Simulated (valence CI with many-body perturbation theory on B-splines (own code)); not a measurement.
**E1 transitions of Ds XCVII**

Method: valence CI with perturbative core correlation (CI+MBPT): four valence electrons over a frozen Dirac-Fock core [Ne], radial functions for each j: 11 s, 11 p, 10 d, 8 f, 5 g, 2 h, with the one-electron correlation potential Σ1 (screened to all orders), the two-electron term Σ2, the three-electron term Σ3, Breit, model QED; selected single and double excitations, second order for the rest, scaled by the run's own slope (own B-spline code, finite nucleus).

No measured spectrum was set against this ion. As an estimate, large intervals hold to a few tenths of a per cent, small ones and those within an open d or f shell to about a per cent. Among the levels kept, up to 720 cm⁻¹ of a level comes from second order outside the variational space, and about a tenth of that is noise between levels of different J, which matters for small intervals.

Lines 201 to 250 of 530 in falling wavelength, among levels below 702.63 Ry, chosen from the strongest by gf and those to the six lowest levels. Wavelengths and rates use the calculated energies. Electric multipoles are in the length gauge, E1 and E2 with the static RPA response of the core. Weak lines are less certain than strong ones. Lines between different terms over intervals too small for the method are left out, as are lines whose strength nearly cancels. The highest levels of a list are the least certain.

Levels are named by their leading jj configuration (3d3/2^4 stands for four electrons in 3d with j = 3/2), which in mixed levels can hold well under half, so a name can repeat and another be missing. Letters in brackets count levels of one name in rising energy.

```csv
λ vac (nm),Upper,Lower,A (s⁻¹),S (a.u.)
0.4099,(3p1/2 3p3/2 3d3/2^2) J=2 [a],(3p1/2^2 3p3/2 3d3/2) J=1,7.77e+12,1.32e-03
0.4099,(3p1/2 3p3/2 3d3/2^2) J=4,(3p1/2^2 3p3/2 3d3/2) J=3,9.90e+13,3.03e-02
0.4098,(3s 3p3/2^2 3d3/2) J=1 [c],(3s^2 3p3/2 3d3/2) J=2,4.84e+13,4.93e-03
0.4097,(3s 3p1/2 3p3/2 3d5/2) J=2 [b],(3s^2 3p1/2 3d5/2) J=3,1.60e+13,2.71e-03
0.4097,(3s 3p1/2 3p3/2 3d3/2) J=1 [a],(3s 3p1/2^2 3p3/2) J=2,1.98e+12,2.02e-04
0.4097,(3s 3p1/2 3d3/2 3d5/2) J=4 [a],(3s 3p1/2^2 3d5/2) J=3,1.30e+13,3.98e-03
0.4096,(3p1/2 3p3/2^2 3d3/2) J=4,(3s 3p1/2 3p3/2 3d3/2) J=3 [b],1.08e+14,3.31e-02
0.4094,(3s 3p3/2^2 3d3/2) J=1 [c],(3s^2 3p3/2 3d3/2) J=1,1.48e+13,1.50e-03
0.4093,(3p1/2 3p3/2^2 3d3/2) J=1 [a],(3s 3p1/2 3p3/2 3d3/2) J=2 [c],2.31e+13,2.35e-03
0.4093,(3s 3p3/2^2 3d3/2) J=1 [c],(3s^2 3p3/2 3d3/2) J=0,3.09e+13,3.14e-03
0.4093,(3s 3p1/2 3p3/2 3d3/2) J=2 [e],(3s^2 3p1/2 3d3/2) J=1,4.76e+13,8.06e-03
0.4093,(3s 3p3/2 3d3/2^2) J=3 [b],(3s 3p1/2 3p3/2 3d3/2) J=2 [e],8.98e+13,2.13e-02
0.4092,(3p1/2^2 3p3/2 3d5/2) J=2,(3s 3p1/2^2 3d5/2) J=2,1.80e+13,3.05e-03
0.4092,(3s 3p1/2 3p3/2 3d3/2) J=2 [b],(3s^2 3p1/2 3d3/2) J=2,1.84e+12,3.12e-04
0.4092,(3s 3p3/2^2 3d5/2) J=2 [a],(3s^2 3p3/2 3d5/2) J=3,2.60e+13,4.39e-03
0.4091,(3s 3p3/2^2 3d3/2) J=2 [a],(3s 3p1/2 3p3/2^2) J=2 [b],4.53e+13,7.66e-03
0.4091,(3s 3p3/2 3d3/2^2) J=2 [d],(3s 3p1/2 3p3/2 3d3/2) J=2 [f],4.98e+13,8.42e-03
0.4090,(3s 3p3/2 3d3/2^2) J=1 [b],(3s 3p1/2 3p3/2 3d3/2) J=2 [f],3.53e+13,3.58e-03
0.4090,(3s 3p3/2 3d3/2^2) J=2 [b],(3s 3p1/2 3p3/2 3d3/2) J=1 [d],1.64e+13,2.77e-03
0.4090,(3s 3p3/2^2 3d5/2) J=3 [b],(3s^2 3p3/2 3d5/2) J=3,6.94e+12,1.64e-03
0.4090,(3s 3p3/2^2 3d5/2) J=1 [a],(3s^2 3p3/2 3d5/2) J=2,7.34e+13,7.43e-03
0.4089,(3s 3p3/2^2 3d3/2) J=1 [b],(3s 3p1/2 3p3/2^2) J=1 [b],2.95e+13,2.98e-03
0.4087,(3s 3p3/2^2 3d5/2) J=3 [a],(3s^2 3p3/2 3d5/2) J=2,6.16e+13,1.45e-02
0.4086,(3s 3p1/2 3p3/2 3d5/2) J=3 [c],(3s^2 3p1/2 3d5/2) J=3,5.19e+12,1.22e-03
0.4086,(3s 3p3/2 3d3/2^2) J=3 [a],(3s 3p1/2 3p3/2 3d3/2) J=2 [d],8.71e+12,2.05e-03
0.4086,(3p1/2 3p3/2 3d3/2^2) J=1 [a],(3p1/2^2 3p3/2 3d3/2) J=1,1.48e+13,1.49e-03
0.4086,(3s 3p1/2 3p3/2 3d3/2) J=2 [b],(3s 3p1/2^2 3p3/2) J=1,2.83e+13,4.76e-03
0.4084,(3s 3p1/2 3p3/2 3d3/2) J=3 [a],(3s 3p1/2^2 3p3/2) J=2,2.25e+12,5.29e-04
0.4083,(3p1/2 3p3/2 3d3/2^2) J=2 [a],(3s 3p1/2 3d3/2^2) J=3,8.87e+12,1.49e-03
0.4083,(3s 3p1/2 3p3/2 3d5/2) J=4 [c],(3s^2 3p1/2 3d5/2) J=3,3.62e+13,1.09e-02
0.4082,(3s 3p3/2^2 3d5/2) J=2 [b],(3s^2 3p3/2 3d5/2) J=1,6.00e+13,1.01e-02
0.4082,(3p1/2 3p3/2^2 3d3/2) J=1 [b],(3s 3p1/2 3p3/2 3d3/2) J=2 [e],4.26e+13,4.29e-03
0.4081,(3s 3p1/2 3p3/2 3d3/2) J=1 [d],(3s^2 3p1/2 3d3/2) J=1,1.79e+13,1.80e-03
0.4081,(3s 3p1/2 3p3/2^2) J=0,(3s^2 3p1/2 3p3/2) J=1,2.33e+13,7.80e-04
0.4080,(3s 3p3/2^2 3d3/2) J=1 [a],(3s 3p1/2 3p3/2^2) J=1 [a],2.37e+13,2.38e-03
0.4080,(3s 3p1/2 3p3/2 3d5/2) J=3 [c],(3s^2 3p1/2 3d5/2) J=2,5.97e+13,1.40e-02
0.4080,(3s 3p3/2 3d3/2^2) J=2 [a],(3s 3p1/2 3p3/2 3d3/2) J=1 [b],1.43e+13,2.40e-03
0.4079,(3s 3p3/2^2 3d5/2) J=4 [b],(3s^2 3p3/2 3d5/2) J=3,6.65e+13,2.01e-02
0.4079,(3s 3p3/2 3d3/2^2) J=3 [c],(3s 3p1/2 3p3/2 3d3/2) J=2 [f],3.10e+14,7.26e-02
0.4078,(3s 3p1/2 3d3/2 3d5/2) J=4 [b],(3s 3p1/2^2 3d5/2) J=3,9.64e+12,2.90e-03
0.4076,(3s 3p3/2^3) J=2,(3s^2 3p3/2^2) J=2,1.16e+14,1.94e-02
0.4075,(3p1/2 3p3/2 3d3/2^2) J=1 [a],(3p1/2^2 3p3/2 3d3/2) J=2,3.54e+13,3.55e-03
0.4074,(3s 3p3/2 3d3/2^2) J=1 [c],(3s^2 3d3/2^2) J=0 [b],2.16e+14,2.16e-02
0.4073,(3s^2 3d3/2^2) J=0 [a],(3s^2 3p1/2 3d3/2) J=1,3.87e+13,1.29e-03
0.4072,(3p1/2 3p3/2^2 3d3/2) J=3,(3s 3p1/2 3p3/2 3d3/2) J=2 [c],7.18e+13,1.67e-02
0.4072,(3s 3p3/2^2 3d3/2) J=1 [a],(3s 3p1/2 3p3/2^2) J=2 [b],2.90e+13,2.90e-03
0.4071,(3s 3p1/2 3p3/2^2) J=2 [b],(3s^2 3p1/2 3p3/2) J=2,4.23e+13,7.05e-03
0.4070,(3s 3p3/2^2 3d3/2) J=3 [b],(3s^2 3p3/2 3d3/2) J=2,1.19e+14,2.77e-02
0.4070,(3s 3p1/2 3p3/2 3d3/2) J=2 [c],(3s^2 3p1/2 3d3/2) J=2,3.36e+13,5.59e-03
0.4070,(3p1/2^2 3p3/2 3d5/2) J=3,(3s 3p1/2^2 3d5/2) J=2,9.38e+12,2.19e-03
```

Time and hardware: the run behind this took 84 s (wall time) on one thread of Intel Xeon 6975P-C (Granite Rapids). The host was shared, so the time is rough.
